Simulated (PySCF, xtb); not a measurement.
C₁₀H₉NS. Atoms are numbered in the order given.

```xyz
21

C     -1.7839    -1.3104     1.5748
C     -1.7700    -0.3439     0.4313
C     -2.9617     0.1986    -0.1385
C     -2.7276     1.0938    -1.1463
S     -1.0509     1.2958    -1.4289
C     -0.6365     0.1676    -0.1770
C      0.7747    -0.1061     0.1030
C      1.7414     0.9101     0.0950
C      3.0667     0.5930     0.3644
C      3.3908    -0.7343     0.6448
N      2.4922    -1.7149     0.6459
C      1.2298    -1.4090     0.3746
H     -2.6265    -1.0969     2.2488
H     -0.8566    -1.2610     2.1624
H     -1.9016    -2.3506     1.2284
H     -3.9629    -0.0670     0.2054
H     -3.4559     1.6432    -1.7411
H      1.4432     1.9421    -0.1086
H      3.8393     1.3647     0.3684
H      4.4251    -1.0161     0.8735
H      0.5215    -2.2437     0.3467
```
Charge 0, spin multiplicity 1.

The structure is a stationary point at PBE0-D3(BJ)/def2-SVP. The values are those of a single conformer.

Computed with IEF-PCM-M06-2X/def2-SVP (PySCF).

The values are the electrostatic part of the solvation free energy, E(continuum) − E(gas) at the gas-phase geometry, in a cavity of scaled van der Waals radii (PySCF's table); cavitation and dispersion terms are not included. In vacuum the orbital gap is 7.05 eV. The dipole moment in vacuum is 1.90 D.

```
solvent              ε  ΔG(elec) (kcal/mol)  dipole (D)  gap (eV)
---------------  -----  -------------------  ----------  --------
water            78.36                 -5.8        2.56      7.04
tetrahydrofuran   7.43                 -4.6        2.42      7.04
chloroform        4.71                 -4.0        2.35      7.04
```

For comparison, GFN2-xTB/ALPB(water) (xtb, at the GFN2-xTB geometry, all terms of that model) gives -2.2 kcal/mol.
